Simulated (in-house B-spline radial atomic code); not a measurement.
# Solving the quasi-particle equation for 7s up of Cn VII (Cn6+)

Configuration [Rn] 5f14 6d5 7s1, highest spin, start LDA VWN5; correlation leaves out the 10 deepest shells. Computed with an all-electron radial atomic-structure program (B-spline basis): all electrons, scalar-relativistic (spin-free one-electron X2C), finite nucleus, each spin shell either full or empty, empty states to l = 9 with an (l + 1/2)⁻⁴ tail; G0W0 by contour deformation at full frequency.

The configuration is carried over from the isoelectronic series.

At the mean-field level ε = -75.712 eV the matrix elements are Σx = -24.791 eV, v_xc = -20.489 eV and Σc(ε) = -1.864 eV, and the slope of the correlation self-energy is dΣc/dω = -0.0293. The quasi-particle energy solves E = ε + Σx − v_xc + Σc(E).

Q: What does the linearised equation give?

A: Z = 1/(1 − dΣc/dω) = 1/1.0293 = 0.9715. The first-order shift is Σx − v_xc + Σc(ε) = -24.791 − (-20.489) + (-1.864) = -6.166 eV, so E ≈ ε + Z × shift = -75.712 + 0.9715 × (-6.166) = -81.702 eV.

Q: How does that compare with the full solution and with static screening?

A: Solving the equation at full frequency dependence gives E = -81.706 eV, where Σc = -1.691 eV and the weight is 0.972; the linearised value is off by 4 meV. Leaving Z out would give -81.878 eV. Static COHSEX puts -3.512 eV in place of Σc and gives -83.526 eV, 1.82 eV deeper.

Timing: the calculation behind this needed 8.5 s of wall time on one thread of Arm Neoverse V1. The host was shared with other jobs.
